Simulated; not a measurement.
Exchange energies: the exact (Fock) value of the Kohn-Sham orbitals and density-functional approximations, as 100 (|E| - |E exact|)/|E exact|, negative where the magnitude is too small. Species: Cm3+ [Rn] 5f7; Re22+ [Kr] 4d10 4f7; Rb [Kr] 5s1; Si4+ [Ne]. Method: non-relativistic Kohn-Sham, PBE, spin-polarised, spherical densities, point nucleus; computed with a radial shooting solver on a logarithmic mesh with Libxc functionals. Every spin shell is full or empty, so the densities are truly spherical. Functionals are evaluated on that one density, not self-consistently.

| functional | Cm3+ | Re22+ | Rb | Si4+ |
|---|---|---|---|---|
| exact (hartree) | -461.935 | -288.155 | -97.8067 | -19.1713 |
| LDA | -3.51 | -4.32 | -5.47 | -8.59 |
| B88 | +0.05 | -0.06 | +0.06 | -0.09 |
| PBE | -0.34 | -0.49 | -0.41 | -0.71 |
| RPBE | -0.24 | -0.32 | -0.17 | -0.04 |
| PW86 | -0.46 | -0.46 | +0.02 | +0.40 |
| OPTX | +2.10 | +1.66 | +0.90 | -0.03 |
| WC | -0.58 | -0.84 | -0.96 | -1.83 |
| AM05 | -3.34 | -4.01 | -5.04 | -7.36 |
| SOGGA | -1.68 | -2.09 | -2.52 | -3.84 |
| B86b | -0.02 | -0.12 | +0.06 | -0.05 |
| SCAN | 0.00 | -0.02 | +0.25 | +0.32 |
| r2SCAN | -0.23 | -0.25 | -0.03 | +0.10 |
| Tao-Mo | -0.84 | -0.94 | -0.68 | -0.13 |
| MVS | +0.03 | 0.00 | +0.04 | -0.15 |

Run times: 4 timed runs behind this took 0.09 to 0.27 s of wall time each, on one thread (processor not recorded).
